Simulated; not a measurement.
Reaction (redistribution): `C[O][Mg][CH3]` + `[SiH3][O][Mg][O][SiH3]` → `C[O][Mg][O][SiH3]` + `[CH3][Mg][O][SiH3]`

Isolated molecules relaxed with PBE0-D4/def2-TZVP; ΔE leaves out vibrations. CBS: MP2 limit from def2 TZ/QZ plus the TZ coupled-cluster correction, frozen cores. Functionals use def2-TZVPP. B3LYP here is the variant with VWN-RPA as its local correlation; programs differ in this. For Mg outer-core shells are correlated without core-valence functions, which leaves a few kJ/mol of doubt a bond. One conformer a species, not always the lowest.

(1) Is it downhill or uphill in electronic energy at CCSD(T)/CBS, and by how much? (Best estimate.)

(2) What do these levels give: BLYP-D4, r2SCAN-D4, B97M-V, PBE0-D4, B3LYP-D4, r2SCAN0-D4, BHLYP-D4, PBE, BLYP, PBE0, CAM-B3LYP, HF/def2-QZVPP? (Estimate.)

Largest T1 diagnostic among the species: 0.011.

Results:

(1) Computed: Nearly level: ΔE = -0.01 eV.

(2) The calculation gave: BLYP-D4 -0.02, r2SCAN-D4 -0.02, B97M-V -0.02, PBE0-D4 -0.02, B3LYP-D4 -0.02, r2SCAN0-D4 -0.02, BHLYP-D4 -0.02, PBE -0.02, BLYP -0.02, PBE0 -0.02, CAM-B3LYP -0.02, HF/def2-QZVPP -0.02 eV.

Leaving LDA and LC-ωPBE aside and taking each functional with its dispersion term where it has one, the values spread over 0.00 eV, from B97M-V to BLYP-D4.

Wall-clock times of runs on species here (10 to 11 atoms): BLYP-D4/def2-TZVPP single point (4 runs), 1.6 to 2.5 s each; CCSD(T)/def2-TZVPP single point (4 runs), 1.7 to 4 min each. They ran on 2 to 4 threads of Arm Neoverse V1 or Arm Neoverse V2 (where recorded). Some hosts were shared, and the program was a development build.
